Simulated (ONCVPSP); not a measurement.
**francium, ONCV: configuration errors across variants**

francium, optimised norm-conserving Vanderbilt (ONCV), made with ONCVPSP 4.0.1 (LDA (Perdew-Zunger), fully relativistic). Core [Xe] 4f14 5d10, reference 6s2 6p6 7s1. Waves: 6s+7s: rc 2.45 bohr, ncon 4, nbas 7, qcut 3.8 1/bohr, 2 projectors; 6p: rc 3.25 bohr, ncon 5, nbas 8, qcut 4.2 1/bohr, 2 projectors, debl 0.5 Ha; d scattering state at 0.08 Ha: rc 2.90 bohr, ncon 3, nbas 6, qcut 3.6 1/bohr, 2 projectors, debl 3.1 Ha; f scattering state at 0.19 Ha: rc 3.40 bohr, ncon 4, nbas 8, qcut 3.4 1/bohr, 2 projectors, debl 1.1 Ha. Local part: polynomial inside 2.00 bohr (lpopt 4, dvloc0 3 Ha). Core correction: Teter function, fcfact 4.5, rcfact 1.4.

Open shells are filled in proportion to 2j + 1.

All-electron excitation energies from the reference (eV): (1) 6s2 6p6 7s0 4.194; (2) 6s2 6p6 7s0.5 1.628; (3) 6s2 6p6 7s0 7p1 1.707; (4) 6s2 6p5 7s1 16.789.

Errors AE − PS in meV (a dash: test not solved or not reliable):

```csv
change,(1),(2),(3),(4),bound ghosts,GHOST(+) flags above zero
base,-0.2,0.0,-0.2,-20,none,none
"core correction Teter function, fcfact 1.5, rcfact 1.4",-0.1,0.0,-0.1,-11,none,none
"core correction Teter function, fcfact 2.2, rcfact 1.4",-0.1,0.0,-0.1,-13,none,none
"core correction Teter function, fcfact 3, rcfact 1.4",-0.2,0.0,-0.2,-16,none,none
"core correction Teter function, fcfact 3.9, rcfact 1.4",-0.2,0.0,-0.2,-18,none,none
"core correction Teter function, fcfact 5.1, rcfact 1.4",-0.3,0.0,-0.2,-21,none,none
"core correction Teter function, fcfact 6, rcfact 1.4",-0.3,0.0,-0.3,-23,none,none
"core correction Teter function, fcfact 7.1, rcfact 1.4",-0.4,0.0,-0.3,-25,none,none
```

Give the same row for: core correction Teter function, fcfact 7.5, rcfact 1.4.

-0.4, 0.0, -0.3, -26; bound ghosts: none; GHOST(+) flags above zero: none.

Run times: 9 timed runs behind this took 7.7 to 11 s of wall time each (median 11 s), on one thread (processor not recorded).
